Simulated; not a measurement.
Relaxation of CSi (multiplicity 3). Method: CAM-B3LYP/def2-TZVP, unrestricted.

Input:
```yaml
crystal:
  periodic: [false, false, false]
  atoms:
    - { symbol: Si, position_ang: [0.8468, -0.0268, -0.0201] }
    - { symbol: C, position_ang: [-0.8468, 0.0268, 0.0201] }
basis:
  gaussian: { orbitals: def2-TZVP }
hamiltonian:
  xc: cam_b3lyp
magnetization:
  spin_polarized: true
  initial_magnetization: 2
relax:
  f_tol: 0.004
  max_steps: 150
  escape_saddle: false
```

Output:

```
[...]
integrals: 0.01 GiB planned
441 factors; their error is unknown
integrals: 0.04 GiB planned
126 factors; integrals over basis functions are off by at most 2.3e-5 eV
mean field: 0.19 GiB planned
mean field evaluation 1: about -8903.2637 eV, gradient 2.8e1 eV
mean field evaluation 2: about -8892.3352 eV, gradient 4.6e1 eV
mean field evaluation 4: about -8908.0767 eV, gradient 1.4e0 eV
mean field evaluation 8: about -8908.1349 eV, gradient 1.1e-1 eV
mean field evaluation 16: about -8908.1633 eV, gradient 1.5e-3 eV
mean field -8908.16333050 eV, -327.3689642258 hartree, gradient 8.6e-6 eV, S^2 2.045053; 1 other end points of the search recorded, 0 dependent functions left out
the calculation of the forces begins
reference -8908.16341355 eV, -327.3689672780 hartree; 11, 9 occupied and 57, 59 virtual orbitals, 441 factors
relax step   1: F+E_penalty+E_count = -8908.16333050 eV  Δ(F+E_penalty+E_count) = +0.000e0 eV  max|allowed force component| = 1.462e-1 eV/Å  Δτ_max = 0.0000 Å  (66 SCF iters, accepted)
these checks for a lower state are left out or cut short: starts, cluster_reference, orbital_swaps, neighbouring_geometries, increment
integrals: 0.01 GiB planned
441 factors; their error is unknown
integrals: 0.04 GiB planned
126 factors; integrals over basis functions are off by at most 2.3e-5 eV
mean field: 0.19 GiB planned
mean field evaluation 32: about -8908.1367 eV, gradient 1.3e-1 eV
mean field -8908.16358300 eV, -327.3689735050 hartree, gradient 1.8e-5 eV, S^2 2.045781; 0 other end points of the search recorded, 0 dependent functions left out
the calculation of the forces begins
reference -8908.16366608 eV, -327.3689765581 hartree; 11, 9 occupied and 57, 59 virtual orbitals, 441 factors
relax step   2: F+E_penalty+E_count = -8908.16358300 eV  Δ(F+E_penalty+E_count) = -2.525e-4 eV  max|allowed force component| = 7.127e-2 eV/Å  Δτ_max = 0.0012 Å  (49 SCF iters, accepted)
these checks for a lower state are left out or cut short: starts, cluster_reference, orbital_swaps, neighbouring_geometries, increment
integrals: 0.01 GiB planned
441 factors; their error is unknown
integrals: 0.04 GiB planned
126 factors; integrals over basis functions are off by at most 2.3e-5 eV
mean field: 0.19 GiB planned
mean field -8908.16366262 eV, -327.3689764311 hartree, gradient 1.7e-5 eV, S^2 2.046493; 0 other end points of the search recorded, 0 dependent functions left out
the calculation of the forces begins
reference -8908.16374572 eV, -327.3689794850 hartree; 11, 9 occupied and 57, 59 virtual orbitals, 441 factors
relax step   3: F+E_penalty+E_count = -8908.16366262 eV  Δ(F+E_penalty+E_count) = -7.962e-5 eV  max|allowed force component| = 5.744e-4 eV/Å  Δτ_max = 0.0011 Å  (48 SCF iters, accepted)
integrals: 0.01 GiB planned
441 factors; their error is unknown
integrals: 0.04 GiB planned
126 factors; integrals over basis functions are off by at most 2.3e-5 eV
mean field: 0.19 GiB planned
mean field evaluation 64: about -8908.1632 eV, gradient 9.0e-2 eV
mean field -8908.16366262 eV, -327.3689764311 hartree, gradient 1.7e-5 eV, S^2 2.046493; 4 other end points of the search recorded, 0 dependent functions left out
the calculation of the forces begins
reference -8908.16374572 eV, -327.3689794850 hartree; 11, 9 occupied and 57, 59 virtual orbitals, 441 factors
Total energy: -8908.16374572 eV, -327.3689794850 hartree
Atom 0 at     0.849069    -0.026872    -0.020154 Å, force     0.000574    -0.000018    -0.000014 eV/Å
Atom 1 at    -0.849069     0.026872     0.020154 Å, force    -0.000574     0.000018     0.000014 eV/Å
Dipole moment:     0.351360    -0.011120    -0.008340 e Å
```

Vibrations at the relaxed geometry, end of the output:

```
the calculation of the forces begins
reference -8908.16364478 eV, -327.3689757755 hartree; 11, 9 occupied and 57, 59 virtual orbitals, 441 factors
these checks for a lower state are left out or cut short: stability, starts, cluster_reference, orbital_swaps, neighbouring_geometries, increment
integrals: 0.01 GiB planned
441 factors; their error is unknown
integrals: 0.04 GiB planned
126 factors; integrals over basis functions are off by at most 2.3e-5 eV
mean field: 0.19 GiB planned
mean field -8908.16356546 eV, -327.3689728604 hartree, gradient 1.4e-6 eV, S^2 2.047313; 0 other end points of the search recorded, 0 dependent functions left out
the calculation of the forces begins
reference -8908.16364858 eV, -327.3689759152 hartree; 11, 9 occupied and 57, 59 virtual orbitals, 441 factors
Total energy: -8908.16374572 eV, -327.3689794850 hartree
Atom 0 at     0.849069    -0.026872    -0.020154 Å, force     0.000573    -0.000018    -0.000014 eV/Å
Atom 1 at    -0.849069     0.026872     0.020154 Å, force    -0.000573     0.000018     0.000014 eV/Å
Dipole moment:     0.351360    -0.011120    -0.008340 e Å
Vibrations: 1012.13 cm⁻¹, zero-point energy 0.062744 eV
```

Outcome: the intended bonds are there; minimum. No other multiplicity that converged ends lower. <S²> = 2.05. Bonds are judged by distance (1.2 times the sum of covalent radii, 1.32 for bridging hydrogen, 1.5 where pieces are held stiffly; atoms across a flat four-ring of two O, N, S or halogen bridges, and doubly bridged s-block atoms, are not joined).
